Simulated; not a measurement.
`C[SiH](O)CF` and `C[SiH](F)CF` differ in one atom or group.

PBE0-D4/def2-TZVP geometries, multiplicity 1. Each molecule was computed in one conformer, which needn't be the lowest.

```csv
property,`C[SiH](O)CF`
HOMO–LUMO gap (PBE/def2-TZVPP) / eV,6.14
size of the dipole moment (PBE/def2-TZVPP) / D,0.79
HOMO–LUMO gap (B3LYP/def2-TZVPP) / eV,8.07
LUMO energy (ωB97M-V/def2-TZVPP) / eV,2.05
HOMO energy (B3LYP/def2-TZVPP) / eV,-7.94
LUMO energy (PBE0/def2-TZVPP) / eV,0.45
```

(1) Give the same properties after the change, and the shifts. (Estimate.)

Answers

(1) The program gave:
| property | `C[SiH](F)CF` | shift |
| --- | --- | --- |
| HOMO–LUMO gap (PBE/def2-TZVPP) / eV | 6.35 | 0.21 |
| size of the dipole moment (PBE/def2-TZVPP) / D | 0.71 | -0.08 |
| HOMO–LUMO gap (B3LYP/def2-TZVPP) / eV | 8.40 | 0.33 |
| LUMO energy (ωB97M-V/def2-TZVPP) / eV | 2.07 | 0.02 |
| HOMO energy (B3LYP/def2-TZVPP) / eV | -8.38 | -0.44 |
| LUMO energy (PBE0/def2-TZVPP) / eV | 0.27 | -0.18 |

With PBE0 the HOMO falls by 0.45 eV and the LUMO falls by 0.18 eV, so the gap widens by about 0.27 eV. PBE moves the HOMO by -0.42 eV and ωB97M-V by -0.44 eV. Dipoles are sizes alone; their direction can turn.

B3LYP here is the variant with VWN-RPA as its local correlation; programs differ in this.

Positive LUMOs are unbound, so they and the gaps depend on the basis.

Wall-clock times of runs on species here (11 to 12 atoms): PBE0-D4/def2-TZVPP single point (2 runs), 2.3 to 3.4 s each; B97M-V/def2-TZVPP single point, 8.5 s; wB97M-V/def2-TZVPP single point (2 runs), 9 to 12 s each; PBE0-D4/def2-TZVP relaxation (2 runs), 22 to 34 s each; PBE0-D4/def2-TZVP vibrational analysis, 2.9 min. They ran on 4 threads of Arm Neoverse V2 or Intel Xeon Platinum 8259CL. The hosts were shared, and the program was a development build.
